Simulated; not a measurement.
Species: Fm LVIII. Configuration: [Kr] 4d7.

All-electron calculation, Dirac Kohn-Sham, PBE, spin-unpolarised, spherical densities, point nucleus; open shells are shared between the two j in proportion to 2j + 1. Program: a radial shooting solver on a logarithmic mesh with Libxc functionals.

Energy parts (eV):
total: -882842.45
kinetic: 1164047.21
electron-nucleus: -2206031.10
Hartree: 170877.03
exchange-correlation: -11735.59

Orbitals (lengths in bohr, moments of r in powers of bohr; r(90%) holds 90 % of the orbital's charge):
[
 {"orbital": "1s1/2", "occ.": "2", "eigenvalue (eV)": "-145680.7", "r(90%)": "0.0224", "<1/r>": "145.0"},
 {"orbital": "2s1/2", "occ.": "2", "eigenvalue (eV)": "-30612.61", "r(90%)": "0.0787", "<1/r>": "37.37"},
 {"orbital": "2p1/2", "occ.": "2", "eigenvalue (eV)": "-29682.98", "r(90%)": "0.0676", "<1/r>": "37.16"},
 {"orbital": "2p3/2", "occ.": "4", "eigenvalue (eV)": "-23823.43", "r(90%)": "0.0828", "<1/r>": "25.13"},
 {"orbital": "3s1/2", "occ.": "2", "eigenvalue (eV)": "-10153.96", "r(90%)": "0.189", "<1/r>": "13.55"},
 {"orbital": "3p1/2", "occ.": "2", "eigenvalue (eV)": "-9744.525", "r(90%)": "0.182", "<1/r>": "13.40"},
 {"orbital": "3p3/2", "occ.": "4", "eigenvalue (eV)": "-8333.969", "r(90%)": "0.208", "<1/r>": "10.22"},
 {"orbital": "3d3/2", "occ.": "4", "eigenvalue (eV)": "-7730.204", "r(90%)": "0.185", "<1/r>": "10.09"},
 {"orbital": "3d5/2", "occ.": "6", "eigenvalue (eV)": "-7458.068", "r(90%)": "0.192", "<1/r>": "9.513"},
 {"orbital": "4s1/2", "occ.": "2", "eigenvalue (eV)": "-4614.720", "r(90%)": "0.371", "<1/r>": "6.275"},
 {"orbital": "4p1/2", "occ.": "2", "eigenvalue (eV)": "-4430.347", "r(90%)": "0.368", "<1/r>": "6.172"},
 {"orbital": "4p3/2", "occ.": "4", "eigenvalue (eV)": "-3970.154", "r(90%)": "0.408", "<1/r>": "5.070"},
 {"orbital": "4d3/2", "occ.": "2.8", "eigenvalue (eV)": "-3698.742", "r(90%)": "0.398", "<1/r>": "4.943"},
 {"orbital": "4d5/2", "occ.": "4.2", "eigenvalue (eV)": "-3609.592", "r(90%)": "0.409", "<1/r>": "4.739"}
]

The highest occupied level is 4d5/2 at -3609.6 eV. The density falls to 0.001 e/bohr^3 at r = 0.79 bohr. For comparison, the ionisation energy in NIST's Atomic Spectra Database is 3647 eV (theoretical). In exact Kohn-Sham theory the highest level is minus the ionisation energy, but local and semilocal functionals leave it too shallow, through self-interaction and a potential that decays too fast; potentials with the right tail come closer. Summed over all electrons, <r^2> = 1.651 bohr^2, which gives a Langevin (diamagnetic) susceptibility term of -1.31 x 10^-6 cm^3/mol.

Beside tabulated values, note that spin-unpolarised runs miss the spin-polarisation part of the exchange energy of open shells.

Timing: the run behind this took 0.11 s (wall time) on one thread (processor not recorded).
